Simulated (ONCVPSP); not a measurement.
## Plane-wave convergence, ONCV potential for Mn

ONCVPSP 4.0.1 input, shortened (lines: element, Z, core and valence counts, functional; n l f; lmax; l rc ep ncon nbas qcut; lloc lpopt rc5 dvloc0; l nproj debl; icmod fcfact rcfact), revPBE, scalar-relativistic:

```
  Mn 25.00    3    5  -102130      upf
    1    0    2.00
    2    0    2.00
    2    1    6.00
    3    0    2.00
    3    1    6.00
    3    2    5.00
    4    0    1.50
    4    1    0.50
    3
    0    1.25    0.00    3    8   12.20
    1    1.40    0.00    3    7    8.00
    2    1.15    0.00    3    8   15.20
    3    1.40    0.35    5    9    7.00
    4    1    0.80    3.00
    0    3    2.70
    1    2    2.70
    2    2    1.80
    3    1    0.40
    3    7.60    1.70
```

Task: For each optimised wave give the share of its norm inside rc, the residual kinetic energy above qcut (Ha) and the cutoffs (Ha) for errors of 10, 1, 0.1 and 0.01 mHa per electron.

Result:

```json
{"wave": "3s", "norm inside rc": "0.893", "residual KE": "2.0e-08", "10 mHa": "33.8", "1 mHa": "44.1", "0.1 mHa": "52.6", "0.01 mHa": "59.7"}
{"wave": "4s", "norm inside rc": "0.033", "residual KE": "3.2e-09", "10 mHa": "22.1", "1 mHa": "35.6", "0.1 mHa": "46.1", "0.01 mHa": "54.7"}
{"wave": "s projector 3", "norm inside rc": "0.071", "residual KE": "1.9e-08", "10 mHa": "30.2", "1 mHa": "42.1", "0.1 mHa": "51.7", "0.01 mHa": "59.7"}
{"wave": "3p", "norm inside rc": "0.902", "residual KE": "2.9e-05", "10 mHa": "20.7", "1 mHa": "25.6", "0.1 mHa": "29.6", "0.01 mHa": "56.4"}
{"wave": "4p", "norm inside rc": "0.017", "residual KE": "2.7e-06", "10 mHa": "12.8", "1 mHa": "19.5", "0.1 mHa": "25.2", "0.01 mHa": "29.5"}
{"wave": "3d", "norm inside rc": "0.573", "residual KE": "8.8e-08", "10 mHa": "60.6", "1 mHa": "75.3", "0.1 mHa": "87.2", "0.01 mHa": "96.8"}
{"wave": "d projector 2", "norm inside rc": "0.065", "residual KE": "1.8e-08", "10 mHa": "53.4", "1 mHa": "70.3", "0.1 mHa": "84.1", "0.01 mHa": "95.0"}
{"wave": "f projector 1", "norm inside rc": "0.001", "residual KE": "2.8e-06", "10 mHa": "1.1", "1 mHa": "3.0", "0.1 mHa": "9.3", "0.01 mHa": "19.0"}
```

The occupied waves need 75 Ha and 87 Ha for 1 and 0.1 mHa. Rows with under 1 % of the norm inside rc give no meaningful cutoff. Note: ghosts flagged at negative energy: p at -1535.9 eV; no localised positive-energy state flagged. A true bound ghost makes a file unfit for plane-wave use. 1 of 4 tests not solved or not reliable.

Run time: the ONCVPSP run behind this took 5.8 s on one thread (processor not recorded).
